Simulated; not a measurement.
`N[SiH2]C(=O)[SeH]` + GeH₄ → `[GeH3][SeH]` + `N[SiH2]C=O`  (formal exchange of groups at the Se–C bond)

Program: an electronic-structure code. Geometries: PBE0-D4/def2-TZVP. ΔE: electronic, gas phase. CCSD(T)/CBS adds triple-zeta CCSD(T) − MP2 to the extrapolated MP2 energy (def2 sets, frozen cores). DFT in def2-TZVPP. For Ge, Se outer-core shells are correlated without core-valence functions, which leaves a few kJ/mol of doubt a bond. Scalar relativity is left out up to krypton. Each species was taken in one conformer, which may not be the lowest.

`N[SiH2]C(=O)[SeH]`:

Z-matrix (Å, degrees):
```
Si
C 1 1.931
N 1 1.703 2 114.7
H 1 1.483 2 105.3 3 121.0
H 1 1.483 2 105.3 3 -121.1
Se 2 1.975 1 115.2 3 -180.0
O 2 1.194 1 125.1 3 0.0
H 3 1.007 1 120.1 2 72.2
H 3 1.007 1 120.1 2 -72.0
H 6 1.471 2 93.7 1 0.0
```

GeH₄:

```xyz
5

Ge    0.000    0.000    0.000
H     1.148   -0.495   -0.889
H    -1.336   -0.213   -0.724
H     0.189    1.494    0.295
H    -0.002   -0.785    1.318
```

`[GeH3][SeH]`:

```xyz
6

Ge    0.425   -0.394   -0.158
Se   -1.052    1.427   -0.400
H    -0.359   -1.691    0.085
H     1.184   -0.466   -1.488
H     1.396   -0.143    1.005
H    -1.594    1.266    0.955
```

`N[SiH2]C=O`:

Z-matrix (Å, degrees):
```
Si
C 1 1.923
N 1 1.699 2 103.2
H 1 1.490 2 108.8 3 -121.7
H 1 1.493 2 107.7 3 123.3
O 2 1.208 1 120.6 3 -4.9
H 2 1.116 1 120.3 3 175.5
H 3 1.003 1 125.7 2 168.2
H 3 1.008 1 117.5 2 9.8
```

```
         level  ΔE (kJ/mol)
        PBE-D4        -17.0
     r2SCAN-D4        -20.0
       PBE0-D4        -31.5
        B2PLYP        -32.5
        r2SCAN        -21.0
 HF/def2-TZVPP        -63.4
MP2/def2-QZVPP        -33.8
CCSD/CBS(def2)        -44.3
```

Task: What does CCSD(T)/CBS give? (Estimate.)

Result: Computed: -36.5 kJ/mol. The listed levels differ from it by 19.5, 16.5, 5.0, 4.0, 15.5, -26.9, 2.7, -7.8 kJ/mol.

Largest T1 diagnostic among the species: 0.014.

In def2-TZVPP, CCSD(T) changes the Hartree–Fock value by +28.9 kJ/mol (the triples alone add +7.8 kJ/mol) and MP2 changes it by +30.5 kJ/mol. From PBE to PBE0 (25 % exact exchange), in def2-TZVPP and without D4, ΔE moves by −14.3 kJ/mol.

CCSD(T)/CBS has its own doubt, a few kJ/mol and more with outer-core shells, so smaller differences from it don't rank the levels.

Wall times of runs on species here (5 to 10 atoms): PBE-D4/def2-TZVPP single point (4 runs), 0.8 to 2.8 s each; PBE0-D4/def2-TZVPP single point (4 runs), 0.7 to 2.8 s each; MP2/def2-QZVPP single point (3 runs), 12 to 23 s each; PBE0-D4/def2-TZVP relaxation (4 runs), 2.5 to 65 s each; CCSD(T)/def2-TZVPP single point (4 runs), 2.8 s to 2.4 min each; PBE0-D4/def2-TZVP vibrational analysis (3 runs), 17 s to 1.9 min each. They ran on 2 to 4 threads of various Arm Neoverse and Intel Xeon processors (where recorded). Some hosts were shared, and the program was a development build.
